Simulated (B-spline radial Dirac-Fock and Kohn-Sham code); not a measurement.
## The L3-M23M23 Auger spectrum of Cm⁴⁵⁺

System: Cm⁴⁵⁺ in the configuration [Kr] 4d10 4f5.

Input of the calculation (task.json; shells as n, l, electrons):

```json
{"items": [{
  "Z": 96,
  "q": 45,
  "cfg": [[1, 0, 2], [2, 0, 2], [2, 1, 6], [3, 0, 2], [3, 1, 6], [3, 2, 10], [4, 0, 2], [4, 1, 6], [4, 2, 10], [4, 3, 5]],
  "A": 247,
  "rrms": 5.8153,
  "do": ["binding", "quiet", "double"]
}]}
```

Run with: `python xray_run.py task.json out`

The computed values come from a B-spline atomic structure program: Dirac-Fock (average of configuration) total-energy differences with a finite nucleus, the Breit interaction including its frequency dependence, and self-energy and vacuum-polarisation corrections. The two-hole levels come from diagonalising the Coulomb interaction among the jj configurations; intensities are independent-particle Coulomb rates. Kinetic energies are from the vacuum level. Correlation energy is missing from these numbers. Open outer shells are spectators and are not coupled to the holes.

```
kinetic energy (eV)  J  leading jj holes (weight)  leading LS term (weight)
             5000.2  0                M2M2 (1.00)                ³P0 (0.66)
             6130.0  2                M2M3 (1.00)                ¹D2 (0.67)
             6143.0  1                M2M3 (1.00)                ³P1 (1.00)
             7232.5  0                M3M3 (1.00)                ¹S0 (0.66)
             7258.7  2                M3M3 (1.00)                ³P2 (0.67)
```

The intensity is shared as follows: 7258.7 eV 39.8 %, 6130.0 eV 33.3 %, 6143.0 eV 14.6 %, 7232.5 eV 12.4 %, 5000.2 eV 0.0 %.

The strongest line, by its leading LS label ³P2, lies at 7258.7 eV. The mean weight of the leading component is 1.00 in jj and 0.73 in LS coupling, so jj labels describe these levels better.
